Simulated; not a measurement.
Values are calculated unless marked as measured or tabulated.
Question: Coherent X-ray form factor from a spherical all-electron density. Level of theory: scalar-relativistic Kohn-Sham, PBE, spin-polarised, spherical densities, finite nucleus; Fermi nuclear charge, rms radius of each element as measured or else 0.836 A^(1/3) + 0.57 fm (a radial shooting solver on a logarithmic mesh with Libxc functionals).

sin(theta)/lambda (1/angstrom)  f0 (electrons)
0.05                                    95.117
0.1                                     92.614
0.15                                    88.876
0.2                                     84.398
0.25                                    79.647
0.3                                     74.972
0.4                                     66.579
0.5                                     59.702
0.6                                     54.067
0.8                                     45.285
1                                       38.719
1.25                                    32.460
1.5                                     27.438
2                                       19.891

The species is in the configuration that NIST lists as its ground one. Which atom or ion scatters so?

Answer: The einsteinium ion Es3+, [Rn] 5f10. Extrapolating in s^2 from the first two rows gives f0(0) = 96.0, near the electron count 96; among species with that count, the fall with angle is slower the higher Z, and the table is that of Z = 99; from so few rows the species is fixed only to a neighbour or two.

Cost: the run behind this took 0.36 s of wall time on one thread (processor not recorded).
